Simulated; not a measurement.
Fm IV, 97 electrons, occupied as [Rn] 5f11. Calculated with a radial shooting solver on a logarithmic mesh with Libxc functionals: Dirac Kohn-Sham, PBE, spin-unpolarised, spherical densities, point nucleus; open shells are shared between the two j in proportion to 2j + 1.

X-ray form factor f0, the Fourier transform of the density (f0(0) = 97):

sin(theta)/lambda (1/angstrom)  f0 (electrons)
0.05                                    96.125
0.1                                     93.642
0.15                                    89.924
0.2                                     85.454
0.25                                    80.687
0.3                                     75.971
0.4                                     67.438
0.5                                     60.410
0.6                                     54.671
0.8                                     45.827
1                                       39.269
1.25                                    33.010
1.5                                     27.984
2                                       20.403

Time and hardware: the calculation behind this took 0.24 s on one thread (processor not recorded).
